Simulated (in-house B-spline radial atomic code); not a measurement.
Checks on a self-consistent run for the bohrium ion Bh²⁺, [Xe] 4f14 5d10 5f14 6s2 6p5 6d4 7s1 9g1. Level of theory: Dirac-Hartree-Fock, average of configuration, Fermi nucleus of rms radius 5.97332 fm; calculated with a B-spline radial code for spherical atoms.

| orbital | q | ε (Eh) | <1/r> | <r²> | small-component weight |
| --- | --- | --- | --- | --- | --- |
| 1s1/2 | 2 | -6257.49239 | 166.112 | 0.000165153 | 0.18328 |
| 2s1/2 | 2 | -1252.71671 | 43.7498 | 0.00236521 | 0.044682 |
| 2p1/2 | 2 | -1214.83090 | 43.9812 | 0.00155935 | 0.045098 |
| 2p3/2 | 4 | -906.24933 | 27.2044 | 0.00270739 | 0.035223 |
| 3s1/2 | 2 | -335.72729 | 15.517 | 0.0154945 | 0.01564 |
| 3p1/2 | 2 | -318.05042 | 15.4777 | 0.013663 | 0.015663 |
| 3p3/2 | 4 | -243.66131 | 11.0289 | 0.019616 | 0.012764 |
| 3d3/2 | 4 | -216.62072 | 10.9088 | 0.0144735 | 0.01262 |
| 3d5/2 | 6 | -203.27340 | 10.1796 | 0.0160052 | 0.011975 |
| 4s1/2 | 2 | -96.01135 | 6.61459 | 0.0699943 | 0.0059746 |
| 4p1/2 | 2 | -87.56435 | 6.51803 | 0.0684537 | 0.0058873 |
| 4p3/2 | 4 | -66.56107 | 5.03664 | 0.0923953 | 0.0048323 |
| 4d3/2 | 4 | -53.44719 | 4.85948 | 0.0886501 | 0.0045898 |
| 4d5/2 | 6 | -49.87744 | 4.60034 | 0.0957186 | 0.0043475 |
| 5s1/2 | 2 | -25.21719 | 3.00071 | 0.280509 | 0.0021275 |
| 5p1/2 | 2 | -21.50537 | 2.88854 | 0.295411 | 0.0020175 |
| 5p3/2 | 4 | -15.79464 | 2.32952 | 0.395658 | 0.001609 |
| 4f5/2 | 6 | -32.64079 | 4.36819 | 0.0835846 | 0.0039765 |
| 4f7/2 | 8 | -31.62423 | 4.27168 | 0.0867219 | 0.003876 |
| 5d3/2 | 4 | -10.32624 | 2.11853 | 0.459788 | 0.0013768 |
| 5d5/2 | 6 | -9.47748 | 2.01288 | 0.498234 | 0.0012836 |
| 5f5/2 | 6 | -3.07524 | 1.60473 | 0.768421 | 0.00085941 |
| 5f7/2 | 8 | -2.91799 | 1.56212 | 0.808032 | 0.00082205 |
| 6s1/2 | 2 | -5.30779 | 1.30291 | 1.25329 | 0.00058589 |
| 6p1/2 | 1.6667 | -4.01680 | 1.19679 | 1.4627 | 0.00050783 |
| 6p3/2 | 3.3333 | -2.88568 | 0.952165 | 2.10372 | 0.00035178 |
| 6d3/2 | 1.6 | -1.41128 | 0.714212 | 3.64087 | 0.00019934 |
| 6d5/2 | 2.4 | -1.33635 | 0.673163 | 4.02217 | 0.00017731 |
| 7s1/2 | 1 | -1.27240 | 0.517471 | 6.83926 | 0.00011215 |
| 9g7/2 | 0.44444 | -0.05573 | 0.0374532 | 1544.88 | 1.5141e-06 |
| 9g9/2 | 0.55556 | -0.05574 | 0.0374707 | 1544.35 | 1.5156e-06 |

Electron-electron repulsion V_ee = 14397.3960 hartree.

(1) What total energy follows from the eigenvalues?

(2) Does the Dirac virial theorem hold?

(3) What diamagnetic shielding (Lamb formula) and susceptibility (Langevin formula) do the radii give?

Results:

(1) The eigenvalues count the repulsion twice, so E = Σqε - V_ee = -27369.001 - 14397.396 = -41766.396 hartree; the run printed -41766.396.

(2) For a point nucleus E = -2c²Σq·w, with w the small-component weight. Here Σq·w = 1.1091 and c = 137.0360, so the ratio E/(-2c²Σq·w) is 1.002685; the finite nucleus accounts for the departure from 1.

(3) σ = (α²/3)Σq<1/r> = 1056.02/(3·137.036²) = 18745 ppm, and χ = -0.79199×10⁻⁶·Σq<r²> = -1268×10⁻⁶ cm³/mol with Σq<r²> = 1600.6 bohr². Both are non-relativistic formulas without the paramagnetism of open shells; for so heavy an element the full relativistic shielding is larger by tens of per cent and can be twice as large.

Time and hardware: the calculation behind this needed 5.6 s (wall time) on one thread (processor not recorded).
